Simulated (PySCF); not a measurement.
aziridine (C2H5N), singlet, geometry from GFN2-xTB.

The PySCF input:
```python
from pyscf import gto, scf, cc

mol = gto.Mole()
mol.atom = '''
    C    -0.04252334   -0.38733500    0.73947652
    N    -0.01011255    0.85146718   -0.00126732
    C    -0.05037456   -0.38962699   -0.73777732
    H     0.89670534    1.30833644   -0.00679566
    H    -0.96703575   -0.57186181    1.26898429
    H    -0.98045991   -0.57578070   -1.25685328
    H     0.84619301   -0.72763722    1.25923727
    H     0.83277259   -0.73155502   -1.26589656
'''
mol.basis = '6-31g*'
mol.verbose = 4
mol.build()

mf = scf.RHF(mol)
mf.kernel()

mycc = cc.CCSD(mf)
mycc.diis_space = 3
mycc.kernel()
print('E(CCSD) = %.10f' % mycc.e_tot)
mf.analyze()
```

Q: Give the total energy at the level CCSD/6-31G* run with PySCF.

A: -133.4907 Eh

Q: Give the SCF-reference HOMO energy at the level CCSD/6-31G*.

A: -10.43 eV

Q: Give the T1 diagnostic at the level CCSD/6-31G*.

A: 0.007

Q: Estimate the nuclear repulsion energy that CCSD/6-31G* returns for this input.

A: 76.8433 Eh
